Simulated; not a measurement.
Coulomb parameter of the 6d shell of the hassium ion Hs2+ in the model configuration [Rn] 5f14 6d5 7s1, as a second difference U = [E(n + 1) + E(n - 1) - 2 E(n)] / (1)^2 with all orbitals relaxed. "Bare": the charge of the atom changes with n. "Screened": the 7s shell takes up the change at fixed total charge, which measures U(6d,6d) + U(7s,7s) - 2 U(6d,7s). Method: scalar-relativistic Kohn-Sham, SCAN, spin-unpolarised, spherical densities, finite nucleus; meta-GGA in the generalised Kohn-Sham scheme; Fermi nuclear charge, rms radius 5.97 fm (estimated from 0.836 A^(1/3) + 0.57 fm); computed with a radial shooting solver on a logarithmic mesh with Libxc functionals.

case             configuration  E - E(n) (eV)
start        [Rn] 5f14 6d5 7s1          0.000
bare +1      [Rn] 5f14 6d6 7s1        -18.247
bare -1      [Rn] 5f14 6d4 7s1         28.830
screened +1      [Rn] 5f14 6d6          1.017
screened -1  [Rn] 5f14 6d4 7s2         -0.733

U(bare) = 10.583 eV, U(screened by 7s) = 0.283 eV, against the Slater integral F0(6d,6d) = 13.079 eV with frozen orbitals.

Time and hardware: 5 timed runs behind this took 0.21 to 0.23 s of wall time each (median 0.21 s), on one thread (processor not recorded).
